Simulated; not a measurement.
Results of a calculation; reference values are marked as such.
Species: Cr II. Configuration: [Ar] 3d5. Code: a radial shooting solver on a logarithmic mesh with Libxc functionals. Model: Dirac Kohn-Sham, PBE, spin-unpolarised, spherical densities, finite nucleus; open shells fill j = l - 1/2 first; Fermi nuclear charge, rms radius 3.6452 fm.

Spin-orbit splittings of the eigenvalues, e(l+1/2) - e(l-1/2), with zeta = 2 splitting/(2l+1) and mean radii in bohr:

shell	occ.	splitting (eV)	zeta (eV)	<r> j=l-1/2	<r> j=l+1/2
2p	6	8.650	5.767	0.2579	0.2607
3p	6	1.011	0.6739	0.9621	0.9712
3d	5	0.07994	0.03198	1.414	1.421
4p	0	0.05109	0.03406	3.915	3.942

The calculation behind this took 0.14 s on one thread (processor not recorded).
